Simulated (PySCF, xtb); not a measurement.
Ga2(mu-Cl)2(H)4 (Cl2Ga2H4), SMILES [Cl][GaH2].[Cl][GaH2] (of the two monomers; the molecule is their bridged dimer), neutral, multiplicity 1.

Harmonic wavenumbers (cm⁻¹) from GFN2-xTB run with xtb 6.7.1 at its own minimum, in rising order: 64, 106, 183, 245, 251, 278, 363, 364, 395, 409, 489, 546, 667, 669, 1704, 1706, 1711, 1718.

Q: What does B3LYP-D3(BJ)/def2-SVP (PySCF) give at its own minimum? (An estimate is asked for; the answer gives what the named calculation found.)

A: 19, 134, 179, 268, 275, 289, 442, 444, 453, 473, 642, 694, 705, 720, 2006, 2009, 2028, 2030. Paired by order, the mean absolute difference is 113 cm⁻¹ and the zero-point energies are 17.0 and 19.7 kcal/mol.
